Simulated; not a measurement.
Results at the PBE0-D4/def2-TZVP geometry: LUMO energy (B3LYP/def2-TZVPP) -1.12 eV; HOMO–LUMO gap (PBE/def2-TZVPP) 6.05 eV; HOMO–LUMO gap (ωB97M-V/def2-TZVPP) 12.86 eV.

Question: Which molecule gave them?
A. `FCOC(F)F`
B. `FC(F)C#CC(F)F`
C. `C=C(F)C(F)=C(F)F`
D. `F[C@@H]1CC[C@H](F)O1`

Answer: B. The others give `FCOC(F)F`: 1.08, 8.65, 15.39; `C=C(F)C(F)=C(F)F`: -1.37, 3.94, 10.20; `F[C@@H]1CC[C@H](F)O1`: 0.69, 7.64, 14.03.

B3LYP here is the variant with VWN-RPA as its local correlation; programs differ in this.

Wall-clock times of runs on species here: PBE0-D4/def2-TZVP vibrational analysis (4 runs), 84 s to 4.2 min each. They ran on 4 to 8 threads of various Arm Neoverse and Intel Xeon processors. Shared hosts; development build.
